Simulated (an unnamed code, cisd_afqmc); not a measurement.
Species: CBr, charge 0, doublet. CBr (SMILES [C]Br, doublet).
B3LYP-D3(BJ)/def2-TZVP minimum from the unnamed code:
```
C
Br 1 1.8310
```
Charge 0, spin multiplicity 2.

Atomisation energy term by term, kcal/mol (programs: unnamed code, cisd_afqmc). Open shells are spin-unrestricted; no spin-orbit coupling. Cores are frozen in correlated methods (noble-gas shells, and filled d and f shells in the p block). No relativity. AFQMC/CISD: phaseless, guided by CISD from CCSD amplitudes; bars are statistical, one sigma. Outlying blocks are dropped, and bars are widened where a walk drifts. Over all cases where full CI ran beside it in this data, AFQMC minus full CI had a median of +0.1 mEh and passed +0.4 mEh in a tenth of the cases. CBS(X,Y): correlation extrapolated as X^-3, Hartree-Fock from the larger set (Q,5: extrapolated as (X+1)exp(-9√X)). A bracket is a step between two methods taken in the basis named. Spin-orbit terms, left out, reach several kcal/mol for Br and I, and more for heavier atoms. The determinant of CBr ([C]Br, doublet) is a saddle point of the SCF energy; a lower one exists, which strains HF and MP2.

```csv
term,basis,kcal/mol
Hartree-Fock,"CBS(cc-pVQZ,cc-pV5Z)",38.20
CCSD correlation,"CBS(cc-pVQZ,cc-pV5Z)",37.91
(T),"CBS(cc-pVQZ,cc-pV5Z)",5.91
CCSDT(Q) - CCSD(T),cc-pVQZ,0.75
CCSDTQ - CCSDT(Q),cc-pVDZ,-0.10
minus zero-point energy,"B3LYP-D3(BJ)/def2-TZVP, harmonic",-1.02
sum: D0,,81.7
```

The step beyond CCSD(T) by other levels: CCSDTQ in cc-pVDZ 0.70; AFQMC/CISD in cc-pVDZ 0.60 ± 0.19; CCSDT(Q) in cc-pVDZ 0.80; CCSDT(Q) in cc-pVTZ 0.77 kcal/mol.
